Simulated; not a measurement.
Values are calculated unless marked as measured or tabulated.
Species: Bh4+. Configuration: [Rn] 5f14 6d3. Level of theory: scalar-relativistic Kohn-Sham, TASK exchange with Perdew-Wang LDA correlation, spin-unpolarised, spherical densities, finite nucleus; meta-GGA in the generalised Kohn-Sham scheme; Fermi nuclear charge, rms radius 5.97 fm (estimated from 0.836 A^(1/3) + 0.57 fm) (a radial shooting solver on a logarithmic mesh with Libxc functionals).

Radial electron density D(r) = 4 pi r^2 rho(r):

```
   r/bohr * D(r) (the largest magnitude, 221, reaches the edge; | marks zero)
0.0008829 |          *
 0.001036 |            *
 0.001216 |               *
 0.001415 |                 *
 0.001661 |                    *
 0.001949 |                       *
 0.002287 |                          *
 0.002663 |                              *
 0.003125 |                                 *
 0.003667 |                                    *
 0.004304 |                                      *
  0.00501 |                                       *
 0.005879 |                                        *
 0.006899 |                                        *
 0.008096 |                                      *
 0.009426 |                                     *
  0.01106 |                                   *
  0.01298 |                                  *
  0.01523 |                                  *
  0.01788 |                                     *
  0.02081 |                                          *
  0.02442 |                                               *
  0.02866 |                                                    *
  0.03363 |                                                      *
  0.03915 |                                                    *
  0.04594 |                                                *
  0.05392 |                                           *
  0.06327 |                                           *
  0.07366 |                                               *
  0.08644 |                                                    *
   0.1014 |                                                     *
    0.119 |                                                *
   0.1386 |                                        *
   0.1626 |                                   *
   0.1908 |                                     *
    0.224 |                                         *
   0.2607 |                                      *
    0.306 |                             *
    0.359 |                   *
   0.4213 |               *
   0.4944 |               *
   0.5756 |               *
   0.6755 |             *
   0.7927 |         *
   0.9302 |       *
    1.083 |     *
    1.271 |   *
    1.491 |  *
     1.75 |*
    2.037 |*
    2.391 *
    2.806 *
    3.293 *
    3.833 *
    4.498 *
    5.279 *
```

D(r) has 5 maxima, at r = 0.00602, 0.0336, 0.0967, 0.229, 0.531 bohr, and minima at 0.0133, 0.0593, 0.165, 0.446 bohr, inside which lie 1.78, 10.57, 30.20, 62.91 electrons.

The calculation behind this needed 0.25 s (wall time) on one thread (processor not recorded).
